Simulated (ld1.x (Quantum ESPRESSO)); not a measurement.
PBE ultrasoft dataset for Mn, scalar-relativistic all-electron reference.

```json
{
  "Element": "manganese (Mn)",
  "Generator": "ld1.x (Quantum ESPRESSO) 7.5",
  "Type": "ultrasoft",
  "Functional": "PBE",
  "Relativity": "scalar-relativistic",
  "Frozen core": "[Ar]",
  "Valence charge": "7",
  "Reference configuration": "3d5 4s1.5 4p0.5",
  "Partial waves": "4s (bound): rcut 1.85, rcutus 2.55 bohr; 4s channel at 0.55 Ry: rcut 1.85, rcutus 2.55 bohr; 4p (bound): rcut 2.45, rcutus 3.15 bohr; 4p channel at 2.2 Ry: rcut 2.45, rcutus 3.15 bohr; 3d (bound): rcut 0.95, rcutus 1.15 bohr; 3d channel at 1.45 Ry: rcut 0.95, rcutus 1.15 bohr",
  "Local potential": "all-electron potential smoothed inside 1.70 bohr (lloc = -1)",
  "Core correction": "Bessel-smoothed model core inside 0.95 bohr",
  "Augmentation charge": "PSQ, inside the norm-conserving radii"
}
```

Problem. Does the generator finish with these settings?

Solution. No. ld1.x (Quantum ESPRESSO) 7.5 stopped with "chargeps: negative rho": the spherical valence density built from the smooth waves and the augmentation charge turned negative at some radius.

Cost: the run behind this lasted 0.11 s of wall time on one thread (processor not recorded).
